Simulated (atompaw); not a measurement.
Building the PAW (atompaw) potential for Re (Z = 75) (PBE, scalar-relativistic).

The input file (atompaw 4.2.0.5):

```
Re 75
GGA-PBE scalarrelativistic loggrid 2001 logderivrange -3 5 201
6 6 5 4 0 0
6 0 1.5
6 1 0
5 2 5
0 0 0
c
c
c
c
c
v
c
c
c
c
v
c
c
v
c
3
3.00 3.00 2.05 2.65
y
1.45
n
y
0.05
n
y
0.05
n
y
0.05
y
1.8
n
bloechl sinc
bessel
PWSCFOUT
UPFDX 0.0125d0 UPFXMIN -7.d0 UPFZMESH 75.d0
END
```

Command:

```bash
atompaw < Re.input > Re.log
```

Resulting log (summary file):

```
[... start of the log left out ...]
         rc =    3.0181283919792654
        irc =         1522
   rc_shape =    3.0181283919792654
    rc_vloc =    2.0574468119912117
    rc_core =    2.6501944470576082
   Vloc: truncated form - Vps(r)=A.sin(qr)/r for r<rc
   Projector type: Bloechl + Gram-Schmidt ortho.
   Sinc^2 compensation charge shape zeroed at rc

 Number of basis functions     8
 No.   n  nodes  l      Energy         Cp coeff         Occ
  1    6    5    0   -0.6777350E+00 -0.5724231E+01  0.1500000E+01
  2  999    6    0    0.1450000E+01 -0.7930599E+01  0.0000000E+00
  3    6    4    1   -0.2955394E+00 -0.7616604E+01  0.0000000E+00
  4  999    5    1    0.5000000E-01  0.4999245E+01  0.0000000E+00
  5    5    2    2   -0.6635257E+00  0.4098184E+01  0.5000000E+01
  6  999    3    2    0.5000000E-01  0.5108826E+01  0.0000000E+00
  7  999    1    3    0.5000000E-01  0.6455165E+00  0.0000000E+00
  8  999    2    3    0.1800000E+01  0.2022252E+02  0.0000000E+00

 Eigenvalues of overlap operator (in the basis of projectors):
    1       -5.18161237E-02
    2        7.32727042E-02
    3        2.98849258E-01
    4        3.15236290E-01
    5        1.41668744E+00
    6        3.93778922E+00
    7        4.36354486E+00
    8        6.71799003E+00

The overlap operator has at least one negative eigenvalue!
It might be not positive definite...
Program is stopping.
This probably means that your projectors are too similar
or that your PAW basis is incomplete.
Advice: try to change your input parameters (f.i. : reference energies).
```

The run stopped because the overlap operator built from these waves and projectors is not positive definite.

The run took about 24 s on one core of a shared server CPU.
